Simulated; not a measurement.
Reactions of `C#C[O][Zn][CH3]`.

Gas-phase electronic energies from the program, PBE0-D4/def2-TZVP geometries. CCSD(T)/CBS adds triple-zeta CCSD(T) − MP2 to the extrapolated MP2 energy (def2 sets, frozen cores). This one scheme is used for every species. For Br outer-core shells are correlated without core-valence functions, which leaves a few kJ/mol of doubt a bond. Scalar relativity is left out up to krypton. Each species was taken in one conformer, which may not be the lowest.

Order these by ΔE at CCSD(T)/CBS, lowest first. (Estimate.)
A. `C#C[O][Zn][CH3]` + `N=CO` → `[CH3][Zn][O]C=N` + `C#CO`
B. `C#C[O][Zn][CH3]` + trimethylsilanol → `[CH3][Zn][O][Si](C)(C)C` + `C#CO`
C. `C#C[O][Zn][CH3]` + `CN(C)C=O` → `[CH3][Zn][N](C)C` + `C#COC=O`
D. `C#C[O][Zn][CH3]` + HBr → `[CH3][Zn][Br]` + `C#CO`
E. `C#C[O][Zn][CH3]` + `[SiH3]S` → `[CH3][Zn][S][SiH3]` + `C#CO`
F. `C#C[O][Zn][CH3]` + NH₃ → `[CH3][Zn][NH2]` + `C#CO`

D (-18.6 kcal/mol), E (-6.3 kcal/mol), B (+2.7 kcal/mol), A (+8.8 kcal/mol), F (+16.5 kcal/mol), C (+32.3 kcal/mol).

Largest T1 diagnostic: 0.016, for `[CH3][Zn][O]C=N`.

Wall-clock times of runs on species here: PBE0-D4/def2-TZVP vibrational analysis (13 runs), 3.5 s to 2.9 min each. They ran on 2 to 4 threads of various AMD EPYC, Arm Neoverse and Intel Xeon processors (where recorded), plus one NVIDIA H100 GPU for 3 of the runs. Some shared hosts and GPUs; development build.
